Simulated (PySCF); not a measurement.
Al(Cl)(OH)2(OH2) (AlClH4O3), SMILES O.[OH][Al]([OH])[Cl] (of its parts, which are bonded in the computed structure), neutral, multiplicity 1.

Coordinates come from a B3LYP-D3(BJ)/def2-SVP optimisation. The structure was generated by enumeration; whether it is a known compound was not checked. The values are those of a single conformer.

Two levels are set side by side: PBE/def2-TZVP (PySCF) and B3LYP/def2-TZVP (PySCF). Same geometry, gas phase. Differences are taken from unrounded values.

```
quantity                     B3LYP    PBE  PBE minus B3LYP
---------------------------  -----  -----  ---------------
orbital gap (eV)              7.39   5.54            -1.84
highest occupied level (eV)  -8.00  -6.68             1.32
lowest empty level (eV)      -0.61  -1.14            -0.53
dipole moment (D)             2.83   2.85             0.03
mean polarisability (bohr³)   47.0   49.5              2.5
```

Without exact exchange PBE keeps part of each electron's self-repulsion, which lifts occupied levels and narrows the gap. PBE's more diffuse valence density responds more strongly to a field. Differences between two approximate levels are no errors against the true value.

Rough cost on one machine, each run with all the roots and properties that it gave: B3LYP against PBE within a factor of 2.
